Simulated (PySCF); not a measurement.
Ga(H)2(Cl)(MeCN) (C2H5ClGaN), SMILES CC#N.[Cl][GaH2] (of its parts, which are bonded in the computed structure), neutral, multiplicity 1.

Geometry: PBE-D3(BJ)/def2-SVP. The structure was generated by enumeration; whether it is a known compound was not checked.

Two levels are set side by side: TDDFT-PBE/def2-SVPD (PySCF) and TDDFT-CAM-B3LYP/def2-SVPD (PySCF). Vertical, same geometry. The lowest singlet is HOMO→LUMO 100 % with PBE and HOMO→LUMO 92 % with the other functional; states are paired by order. Differences are taken from unrounded values.

```json
[
 {"quantity": "lowest singlet excitation (eV)", "TDDFT-CAM-B3LYP": "6.12"},
 {"quantity": "lowest triplet excitation (TDA) (eV)", "TDDFT-CAM-B3LYP": "5.94"},
 {"quantity": "first bright state (f over 0.05) (eV)", "TDDFT-CAM-B3LYP": "7.51"},
 {"quantity": "its oscillator strength", "TDDFT-CAM-B3LYP": "0.05"}
]
```

### Question
What does TDDFT-PBE give, and how far is it from TDDFT-CAM-B3LYP? (An estimate is asked for; the answer gives what the named calculation found.)

### Answer

| quantity | TDDFT-PBE | TDDFT-PBE minus TDDFT-CAM-B3LYP |
|---|---|---|
| lowest singlet excitation (eV) | 4.02 | -2.10 |
| lowest triplet excitation (TDA) (eV) | 3.98 | -1.97 |
| first bright state (f over 0.05) (eV) | 5.47 | -2.03 |
| its oscillator strength | 0.07 | 0.02 |

Functionals without exact exchange tend to place singlet excitations lower, as here. Differences between two approximate levels are no errors against the true value.

Rough cost on one machine, each run with all the roots and properties that it gave: TDDFT-CAM-B3LYP against TDDFT-PBE about 6 times.
